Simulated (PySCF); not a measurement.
Compound: Ag(py)(SiH3), C5H8AgNSi (singlet state).
SMILES: `[SiH3][Ag]<-[n]1ccccc1`

The closed-shell ground state was solved at several levels (PySCF, density fitting, gas phase). Geometry: PBE0-D3(BJ)/def2-SVP; no solvent, vibrations or thermal averaging. Atoms past krypton carry effective core potentials; spin–orbit coupling is left out.

| level | basis functions | total energy (Eh) | HOMO (eV) | LUMO (eV) | gap (eV) | dipole (D) |
| --- | --- | --- | --- | --- | --- | --- |
| PBE0/pcSseg-1 (def2-TZVP on Ag) | 206 | -686.1315 | -5.83 | -2.03 | 3.80 | 9.59 |
| CAM-B3LYP/def2-SVPD | 242 | -686.1321 | -6.97 | -0.97 | 6.00 | 9.80 |

Question: Estimate the row for B3LYP/pcSseg-1 (def2-TZVP on Ag), a basis of 206 functions; the other rows only guide the guess.

Answer: Total energy -686.6461 Eh, HOMO -5.68 eV, LUMO -2.19 eV, gap 3.49 eV, dipole 9.42 D.

Question: Over all these levels, which gives the widest orbital gap and which the narrowest?

Answer: CAM-B3LYP/def2-SVPD (range-separated hybrid) has the widest, 6.00 eV, and B3LYP/pcSseg-1 (def2-TZVP on Ag) (global hybrid, 20 % exact exchange) the narrowest, 3.49 eV. Functional and basis both differ between the two, so the spread mixes both effects.

Question: How far do the dipole and the HOMO energy spread over the levels?

Answer: The dipole runs from 9.42 to 9.80 D (mean 9.61 D) and the HOMO from -6.97 to -5.68 eV.

Wall-clock times with 16 atoms in the input: B3LYP/pcSseg-1 Ag:def2-TZVP NMR shielding, 37 s; PBE0/pcSseg-1 Ag:def2-TZVP NMR shielding, 53 s; TDDFT CAM-B3LYP/def2-SVPD, 3.5 min. They ran on one thread of Arm Neoverse V1. This isn't a like-for-like benchmark. The hosts were shared, so the times are rough.
